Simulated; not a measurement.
The fluorine ion F3+, 6 electrons, occupied as [He] 2s2 2p1.5 3s0.5 (fractional occupations, a model configuration). All-electron calculation, Dirac Kohn-Sham, B86b exchange with PBE correlation, spin-unpolarised, spherical densities, finite nucleus; open shells fill j = l - 1/2 first; Fermi nuclear charge, rms radius 2.8976 fm. Program: a radial shooting solver on a logarithmic mesh with Libxc functionals.

Normalised radial functions P(r) = r R(r) (large component), r in bohr:

| r | 1s1/2 | 2p1/2 | 3p1/2 |
|---|---|---|---|
| 0.01259 | 0.5850 | 0.0044 | 0.0019 |
| 0.01408 | 0.6454 | 0.0054 | 0.0023 |
| 0.01587 | 0.7159 | 0.0068 | 0.0029 |
| 0.01775 | 0.7871 | 0.0084 | 0.0036 |
| 0.02002 | 0.8693 | 0.0106 | 0.0045 |
| 0.02239 | 0.9516 | 0.0130 | 0.0056 |
| 0.02525 | 1.0455 | 0.0163 | 0.0070 |
| 0.02824 | 1.1381 | 0.0201 | 0.0086 |
| 0.03184 | 1.2422 | 0.0252 | 0.0107 |
| 0.03561 | 1.3429 | 0.0309 | 0.0132 |
| 0.04015 | 1.4534 | 0.0385 | 0.0164 |
| 0.04491 | 1.5577 | 0.0471 | 0.0200 |
| 0.05063 | 1.6684 | 0.0583 | 0.0248 |
| 0.05664 | 1.7687 | 0.0710 | 0.0302 |
| 0.06386 | 1.8698 | 0.0875 | 0.0372 |
| 0.072 | 1.9610 | 0.1073 | 0.0456 |
| 0.08053 | 2.0337 | 0.1294 | 0.0550 |
| 0.0908 | 2.0942 | 0.1575 | 0.0668 |
| 0.1016 | 2.1307 | 0.1883 | 0.0798 |
| 0.1145 | 2.1446 | 0.2268 | 0.0960 |
| 0.1281 | 2.1307 | 0.2683 | 0.1134 |
| 0.1444 | 2.0844 | 0.3192 | 0.1346 |
| 0.1615 | 2.0105 | 0.3728 | 0.1568 |
| 0.1821 | 1.8984 | 0.4368 | 0.1831 |
| 0.2037 | 1.7648 | 0.5024 | 0.2096 |
| 0.2297 | 1.5946 | 0.5781 | 0.2396 |
| 0.2569 | 1.4159 | 0.6525 | 0.2684 |
| 0.2896 | 1.2110 | 0.7343 | 0.2988 |
| 0.324 | 1.0155 | 0.8103 | 0.3252 |
| 0.3653 | 0.8111 | 0.8881 | 0.3495 |
| 0.4086 | 0.6338 | 0.9543 | 0.3664 |
| 0.4606 | 0.4655 | 1.0142 | 0.3754 |
| 0.5152 | 0.3333 | 1.0553 | 0.3725 |
| 0.5809 | 0.2205 | 1.0786 | 0.3538 |
| 0.6498 | 0.1415 | 1.0773 | 0.3192 |
| 0.7326 | 0.0820 | 1.0487 | 0.2616 |
| 0.826 | 0.0438 | 0.9912 | 0.1818 |
| 0.9239 | 0.0225 | 0.9135 | 0.0880 |
| 1.042 | 0.0100 | 0.8087 | -0.0301 |
| 1.165 | 0.0042 | 0.6969 | -0.1522 |
| 1.314 | 0.0015 | 0.5701 | -0.2883 |
| 1.469 | 0.0005 | 0.4531 | -0.4117 |
| 1.657 | 0.0001 | 0.3368 | -0.5295 |
| 1.853 | 0.0000 | 0.2423 | -0.6161 |
| 2.089 | 0.0000 | 0.1600 | -0.6749 |
| 2.337 | 0.0000 | 0.1018 | -0.6920 |
| 2.635 | 0.0000 | 0.0579 | -0.6669 |
| 2.947 | 0.0000 | 0.0315 | -0.6062 |
| 3.323 | 0.0000 | 0.0148 | -0.5114 |
| 3.717 | 0.0000 | 0.0066 | -0.4079 |
| 4.191 | 0.0000 | 0.0025 | -0.2958 |
| 4.687 | 0.0000 | 0.0009 | -0.2020 |
| 5.285 | 0.0000 | 0.0002 | -0.1219 |
| 5.911 | 0.0000 | 0.0001 | -0.0689 |
| 6.665 | 0.0000 | 0.0000 | -0.0332 |
| 7.455 | 0.0000 | 0.0000 | -0.0149 |
| 8.405 | 0.0000 | 0.0000 | -0.0055 |

1s1/2: eigenvalue -752.35 eV, 0 radial nodes, <r> = 0.176 bohr, 90 % of the charge inside 0.315 bohr. 2p1/2: eigenvalue -79.643 eV, 0 radial nodes, <r> = 0.803 bohr, 90 % of the charge inside 1.32 bohr. 3p1/2 (empty): eigenvalue -24.673 eV, 1 radial node at r = 1.01 bohr, <r> = 2.56 bohr, 90 % of the charge inside 3.80 bohr.

Timing: the run behind this needed 0.07 s (wall time) on one thread (processor not recorded).
